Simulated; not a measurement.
Results of a calculation; reference values are marked as such.
Po, 84 electrons, occupied as [Hg] 6p4 (the NIST ground configuration).

Code: a radial shooting solver on a logarithmic mesh with Libxc functionals. Model: Dirac Kohn-Sham, BLYP, spin-unpolarised, spherical densities, point nucleus; open shells are shared between the two j in proportion to 2j + 1.

Energy parts (eV):
total: -605422.81
kinetic: 711672.18
electron-nucleus: -1538004.43
Hartree: 232018.19
exchange-correlation: -11108.75

Orbitals (lengths in bohr, moments of r in powers of bohr):
| orbital | occ. | eigenvalue (eV) | <r^2> |
|---|---|---|---|
| 1s1/2 | 2 | -93122.54 | 0.0003352 |
| 2s1/2 | 2 | -16790.80 | 0.005014 |
| 2p1/2 | 2 | -16137.60 | 0.003516 |
| 2p3/2 | 4 | -13679.90 | 0.004694 |
| 3s1/2 | 2 | -4073.974 | 0.03247 |
| 3p1/2 | 2 | -3779.036 | 0.02944 |
| 3p3/2 | 4 | -3226.858 | 0.03573 |
| 3d3/2 | 4 | -2746.196 | 0.02715 |
| 3d5/2 | 6 | -2629.630 | 0.02885 |
| 4s1/2 | 2 | -946.8625 | 0.1546 |
| 4p1/2 | 2 | -818.1432 | 0.1563 |
| 4p3/2 | 4 | -681.1200 | 0.1867 |
| 4d3/2 | 4 | -472.4455 | 0.1922 |
| 4d5/2 | 6 | -446.8915 | 0.2025 |
| 4f5/2 | 6 | -175.4646 | 0.2163 |
| 5s1/2 | 2 | -171.0505 | 0.7343 |
| 4f7/2 | 8 | -169.4867 | 0.2223 |
| 5p1/2 | 2 | -125.7412 | 0.8314 |
| 5p3/2 | 4 | -98.5301 | 1.010 |
| 5d3/2 | 4 | -34.8584 | 1.535 |
| 5d5/2 | 6 | -31.4169 | 1.646 |
| 6s1/2 | 2 | -16.6893 | 4.784 |
| 6p1/2 | 1.33333 | -7.2748 | 7.483 |
| 6p3/2 | 2.66667 | -4.8527 | 10.26 |

The highest occupied level is 6p3/2 at -4.853 eV. The density falls to 0.001 e/bohr^3 at r = 4.76 bohr.

Time and hardware: the calculation behind this took 0.19 s of wall time on one thread of Arm Neoverse V2. The host was shared, so the time is rough.
